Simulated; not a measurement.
Correlation energies from several functionals, in hartree. Species: Cf97+ 1s1; Mn+ [Ar] 3d5 4s1; Cs [Xe] 6s1; Ba [Xe] 6s2; Pd [Kr] 4d10. Calculated with a radial shooting solver on a logarithmic mesh with Libxc functionals: non-relativistic Kohn-Sham, exchange-only LDA, spin-polarised, spherical densities, point nucleus. Every spin shell is full or empty, so the densities are truly spherical. Functionals are evaluated on that one density, not self-consistently.

functional       Cf97+       Mn+       Cs       Ba       Pd
PW92         -0.083262   -1.9950  -5.2552  -5.3535  -4.3376
VWN5         -0.083180   -2.0051  -5.2776  -5.3760  -4.3566
Wigner               0   -1.1254  -2.9006  -2.9685  -2.4549
PBE         -0.0059638   -1.0115  -2.9523  -3.0052  -2.4092
LYP                  0   -1.0383  -2.7793  -2.8313  -2.3141
P86          -0.079560   -1.1465  -3.3530  -3.4192  -2.7305
PW91         -0.013165   -1.1055  -3.1876  -3.2455  -2.6025
AM05         -0.072509   -1.8302  -4.9014  -4.9924  -4.0333
OP (B88)             0  -0.99759  -2.6979  -2.7443  -2.2444
TPSS                 0   -1.0125  -2.9525  -3.0078  -2.4110
revTPSS              0   -1.0307  -2.9882  -3.0460  -2.4420
SCAN                 0   -1.0178  -2.9520  -3.0160  -2.4175
r2SCAN               0   -1.0260  -2.9710  -3.0352  -2.4311
B95                  0   -1.1952  -3.6103  -3.6849  -2.9180

Timing: 5 timed runs behind this took 0.04 to 0.2 s of wall time each (median 0.17 s), on one thread (processor not recorded).
